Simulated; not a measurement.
**Molecular dynamics of C3H6FIn**

Input file:

```yaml
crystal:
  periodic: [false, false, false]
  atoms:
    - { symbol: C, position_ang: [-1.975477, 0.259094, 0.499032] }
    - { symbol: In, position_ang: [0.076471, 0.623096, 1.055408] }
    - { symbol: C, position_ang: [1.679507, -0.055961, -0.213463] }
    - { symbol: C, position_ang: [1.473772, -0.764499, -1.320763] }
    - { symbol: F, position_ang: [0.248562, -1.11962, -1.739231] }
    - { symbol: H, position_ang: [-2.022769, -0.209915, -0.490879] }
    - { symbol: H, position_ang: [-2.54314, 1.200226, 0.487766] }
    - { symbol: H, position_ang: [-2.448945, -0.406211, 1.235522] }
    - { symbol: H, position_ang: [0.545819, 1.46547, 2.49569] }
    - { symbol: H, position_ang: [2.731618, 0.154084, 0.003068] }
    - { symbol: H, position_ang: [2.234582, -1.145764, -2.012151] }
basis:
  gaussian: { orbitals: def2-SVP }
hamiltonian:
  xc: r2scanh
  dispersion: d4
md:
  timestep: 0.5
  n_steps: 150
  ensemble: nve
  temperature: 500.0
  initial_velocities: maxwell_boltzmann
  seed: 145141
scf:
  lower_state_search: "off"
```

Run as:

```bash
$ dft run input.yaml --threads 2 --pin off --max-ram 3072MiB --backend cpu --events-out ev --progress --plain --runs-dir out
```

It starts from a relaxed structure.

Output, in part (one step line in 3, the closing report, with atoms numbered from 0):

```
md step     0: t =     0.00 fs  T =   500.0 K  F+E_penalty+E_count = -11091.58296915 eV  E_kin = 0.581670 eV  conserved = -11091.00129916 eV  (16 SCF iters)
md step     3: t =     1.50 fs  T =   434.3 K  F+E_penalty+E_count = -11091.50548298 eV  E_kin = 0.505281 eV  conserved = -11091.00020155 eV  (21 SCF iters)
md step     6: t =     3.00 fs  T =   342.1 K  F+E_penalty+E_count = -11091.39733147 eV  E_kin = 0.397963 eV  conserved = -11090.99936819 eV  (21 SCF iters)
md step     9: t =     4.50 fs  T =   309.2 K  F+E_penalty+E_count = -11091.35986057 eV  E_kin = 0.359712 eV  conserved = -11091.00014847 eV  (21 SCF iters)
md step    12: t =     6.00 fs  T =   268.4 K  F+E_penalty+E_count = -11091.31241449 eV  E_kin = 0.312222 eV  conserved = -11091.00019219 eV  (21 SCF iters)
md step    15: t =     7.50 fs  T =   218.0 K  F+E_penalty+E_count = -11091.25282566 eV  E_kin = 0.253570 eV  conserved = -11090.99925584 eV  (21 SCF iters)
md step    18: t =     9.00 fs  T =   240.4 K  F+E_penalty+E_count = -11091.27954184 eV  E_kin = 0.279629 eV  conserved = -11090.99991281 eV  (21 SCF iters)
md step    21: t =    10.50 fs  T =   272.5 K  F+E_penalty+E_count = -11091.31777611 eV  E_kin = 0.317038 eV  conserved = -11091.00073828 eV  (21 SCF iters)
md step    24: t =    12.00 fs  T =   235.7 K  F+E_penalty+E_count = -11091.27390121 eV  E_kin = 0.274166 eV  conserved = -11090.99973488 eV  (21 SCF iters)
md step    27: t =    13.50 fs  T =   219.9 K  F+E_penalty+E_count = -11091.25523211 eV  E_kin = 0.255815 eV  conserved = -11090.99941735 eV  (21 SCF iters)
md step    30: t =    15.00 fs  T =   258.0 K  F+E_penalty+E_count = -11091.30051660 eV  E_kin = 0.300146 eV  conserved = -11091.00037011 eV  (21 SCF iters)
md step    33: t =    16.50 fs  T =   260.1 K  F+E_penalty+E_count = -11091.30300180 eV  E_kin = 0.302590 eV  conserved = -11091.00041149 eV  (21 SCF iters)
md step    36: t =    18.00 fs  T =   224.5 K  F+E_penalty+E_count = -11091.26066736 eV  E_kin = 0.261202 eV  conserved = -11090.99946542 eV  (21 SCF iters)
md step    39: t =    19.50 fs  T =   238.2 K  F+E_penalty+E_count = -11091.27707814 eV  E_kin = 0.277107 eV  conserved = -11090.99997104 eV  (21 SCF iters)
md step    42: t =    21.00 fs  T =   253.7 K  F+E_penalty+E_count = -11091.29590087 eV  E_kin = 0.295104 eV  conserved = -11091.00079710 eV  (21 SCF iters)
md step    45: t =    22.50 fs  T =   198.7 K  F+E_penalty+E_count = -11091.23084577 eV  E_kin = 0.231149 eV  conserved = -11090.99969721 eV  (21 SCF iters)
md step    48: t =    24.00 fs  T =   178.5 K  F+E_penalty+E_count = -11091.20680541 eV  E_kin = 0.207617 eV  conserved = -11090.99918847 eV  (21 SCF iters)
md step    51: t =    25.50 fs  T =   243.0 K  F+E_penalty+E_count = -11091.28299779 eV  E_kin = 0.282656 eV  conserved = -11091.00034165 eV  (21 SCF iters)
md step    54: t =    27.00 fs  T =   282.6 K  F+E_penalty+E_count = -11091.32925846 eV  E_kin = 0.328769 eV  conserved = -11091.00048908 eV  (21 SCF iters)
md step    57: t =    28.50 fs  T =   279.3 K  F+E_penalty+E_count = -11091.32448712 eV  E_kin = 0.324864 eV  conserved = -11090.99962327 eV  (21 SCF iters)
md step    60: t =    30.00 fs  T =   304.0 K  F+E_penalty+E_count = -11091.35397140 eV  E_kin = 0.353627 eV  conserved = -11091.00034434 eV  (21 SCF iters)
md step    63: t =    31.50 fs  T =   292.8 K  F+E_penalty+E_count = -11091.34144363 eV  E_kin = 0.340675 eV  conserved = -11091.00076895 eV  (21 SCF iters)
md step    66: t =    33.00 fs  T =   208.3 K  F+E_penalty+E_count = -11091.24185218 eV  E_kin = 0.242311 eV  conserved = -11090.99954090 eV  (21 SCF iters)
md step    69: t =    34.50 fs  T =   169.4 K  F+E_penalty+E_count = -11091.19622114 eV  E_kin = 0.197020 eV  conserved = -11090.99920101 eV  (21 SCF iters)
md step    72: t =    36.00 fs  T =   212.3 K  F+E_penalty+E_count = -11091.24720796 eV  E_kin = 0.246992 eV  conserved = -11091.00021582 eV  (21 SCF iters)
md step    75: t =    37.50 fs  T =   241.6 K  F+E_penalty+E_count = -11091.28129517 eV  E_kin = 0.281099 eV  conserved = -11091.00019661 eV  (21 SCF iters)
md step    78: t =    39.00 fs  T =   257.8 K  F+E_penalty+E_count = -11091.29937592 eV  E_kin = 0.299944 eV  conserved = -11090.99943190 eV  (21 SCF iters)
md step    81: t =    40.50 fs  T =   322.7 K  F+E_penalty+E_count = -11091.37579037 eV  E_kin = 0.375418 eV  conserved = -11091.00037195 eV  (20 SCF iters)
md step    84: t =    42.00 fs  T =   349.9 K  F+E_penalty+E_count = -11091.40800258 eV  E_kin = 0.407081 eV  conserved = -11091.00092123 eV  (21 SCF iters)
md step    87: t =    43.50 fs  T =   291.4 K  F+E_penalty+E_count = -11091.33861455 eV  E_kin = 0.338941 eV  conserved = -11090.99967395 eV  (21 SCF iters)
md step    90: t =    45.00 fs  T =   268.6 K  F+E_penalty+E_count = -11091.31183489 eV  E_kin = 0.312441 eV  conserved = -11090.99939353 eV  (20 SCF iters)
md step    93: t =    46.50 fs  T =   310.2 K  F+E_penalty+E_count = -11091.36143578 eV  E_kin = 0.360822 eV  conserved = -11091.00061421 eV  (21 SCF iters)
md step    96: t =    48.00 fs  T =   299.6 K  F+E_penalty+E_count = -11091.34902929 eV  E_kin = 0.348499 eV  conserved = -11091.00052983 eV  (21 SCF iters)
md step    99: t =    49.50 fs  T =   249.4 K  F+E_penalty+E_count = -11091.28951546 eV  E_kin = 0.290186 eV  conserved = -11090.99932946 eV  (21 SCF iters)
md step   102: t =    51.00 fs  T =   264.4 K  F+E_penalty+E_count = -11091.30786539 eV  E_kin = 0.307621 eV  conserved = -11091.00024451 eV  (21 SCF iters)
md step   105: t =    52.50 fs  T =   269.2 K  F+E_penalty+E_count = -11091.31374949 eV  E_kin = 0.313153 eV  conserved = -11091.00059673 eV  (21 SCF iters)
md step   108: t =    54.00 fs  T =   226.0 K  F+E_penalty+E_count = -11091.26251093 eV  E_kin = 0.262950 eV  conserved = -11090.99956081 eV  (21 SCF iters)
md step   111: t =    55.50 fs  T =   234.2 K  F+E_penalty+E_count = -11091.27196147 eV  E_kin = 0.272454 eV  conserved = -11090.99950747 eV  (21 SCF iters)
md step   114: t =    57.00 fs  T =   296.7 K  F+E_penalty+E_count = -11091.34595119 eV  E_kin = 0.345218 eV  conserved = -11091.00073340 eV  (21 SCF iters)
md step   117: t =    58.50 fs  T =   292.1 K  F+E_penalty+E_count = -11091.34059136 eV  E_kin = 0.339835 eV  conserved = -11091.00075656 eV  (21 SCF iters)
md step   120: t =    60.00 fs  T =   222.3 K  F+E_penalty+E_count = -11091.25807678 eV  E_kin = 0.258592 eV  conserved = -11090.99948480 eV  (21 SCF iters)
md step   123: t =    61.50 fs  T =   202.6 K  F+E_penalty+E_count = -11091.23567969 eV  E_kin = 0.235646 eV  conserved = -11091.00003380 eV  (21 SCF iters)
md step   126: t =    63.00 fs  T =   194.7 K  F+E_penalty+E_count = -11091.22681806 eV  E_kin = 0.226462 eV  conserved = -11091.00035655 eV  (21 SCF iters)
md step   129: t =    64.50 fs  T =   167.0 K  F+E_penalty+E_count = -11091.19364399 eV  E_kin = 0.194224 eV  conserved = -11090.99942038 eV  (21 SCF iters)
md step   132: t =    66.00 fs  T =   208.4 K  F+E_penalty+E_count = -11091.24179765 eV  E_kin = 0.242479 eV  conserved = -11090.99931914 eV  (21 SCF iters)
md step   135: t =    67.50 fs  T =   322.6 K  F+E_penalty+E_count = -11091.37597969 eV  E_kin = 0.375309 eV  conserved = -11091.00067045 eV  (21 SCF iters)
md step   138: t =    69.00 fs  T =   374.0 K  F+E_penalty+E_count = -11091.43601366 eV  E_kin = 0.435092 eV  conserved = -11091.00092134 eV  (21 SCF iters)
md step   141: t =    70.50 fs  T =   339.5 K  F+E_penalty+E_count = -11091.39471941 eV  E_kin = 0.394962 eV  conserved = -11090.99975737 eV  (21 SCF iters)
md step   144: t =    72.00 fs  T =   321.0 K  F+E_penalty+E_count = -11091.37376589 eV  E_kin = 0.373481 eV  conserved = -11091.00028444 eV  (21 SCF iters)
md step   147: t =    73.50 fs  T =   282.2 K  F+E_penalty+E_count = -11091.32882107 eV  E_kin = 0.328292 eV  conserved = -11091.00052906 eV  (21 SCF iters)
md step   150: t =    75.00 fs  T =   200.3 K  F+E_penalty+E_count = -11091.23255083 eV  E_kin = 0.233018 eV  conserved = -11090.99953322 eV  (21 SCF iters)
Total energy: -11091.23256415 eV, -407.5952788251 hartree
Atom 0 at    -2.025203     0.416470     0.681418 Å, force    -0.783450     1.725197     0.110558 eV/Å
Atom 1 at     0.055854     0.603424     1.046175 Å, force     0.662264    -0.453926    -0.025446 eV/Å
Atom 2 at     1.708869    -0.053521    -0.207208 Å, force     0.144042    -0.274003    -1.185518 eV/Å
Atom 3 at     1.519022    -0.715369    -1.401314 Å, force     2.177359     2.091370     2.127092 eV/Å
Atom 4 at     0.372176    -1.185242    -1.789640 Å, force    -1.509580    -0.500515    -0.232231 eV/Å
Atom 5 at    -2.349881    -0.566880     0.403054 Å, force    -0.218253    -0.961244     0.044852 eV/Å
Atom 6 at    -2.452855     1.091143    -0.095122 Å, force     0.489517    -0.181964     0.125416 eV/Å
Atom 7 at    -2.496452     0.779630     1.622583 Å, force     0.007292    -0.562242    -0.315419 eV/Å
Atom 8 at     0.520329     1.215251     2.604604 Å, force     0.069198     0.128270    -0.029395 eV/Å
Atom 9 at     2.729159     0.363256     0.095676 Å, force    -1.165477    -0.803210    -0.868572 eV/Å
Atom 10 at     2.268903    -0.836668    -2.197905 Å, force     0.127085    -0.207733     0.248664 eV/Å
Dipole moment:     0.068886     0.085060    -0.147360 e Å
```

The run went to its last step. The conserved energy stayed within 0.2 meV per atom of its start (net change 0.16 meV per atom), so the integration is sound. The temperature averaged 0.54 of the 500 K drawn at the start: a run that starts near a minimum puts about half its kinetic energy into the potential. A run of 0.075 ps of so small a system gives no equilibrium averages.

The same pairs are bonded in the first frame and the last. Pairs count as bonded within 1.25 times the sum of covalent radii (0.12 Å more for H–H).

Last frame:

```xyz
11
Properties=species:S:1:pos:R:3
C -2.025 0.416 0.681
In 0.056 0.603 1.046
C 1.709 -0.053 -0.207
C 1.519 -0.715 -1.401
F 0.372 -1.185 -1.790
H -2.350 -0.567 0.403
H -2.453 1.091 -0.095
H -2.497 0.780 1.623
H 0.520 1.215 2.605
H 2.729 0.363 0.096
H 2.269 -0.837 -2.198
```

Time of the run: 15 min on 2 threads of Arm Neoverse N1 (shared host), peak memory 0.25 GiB.
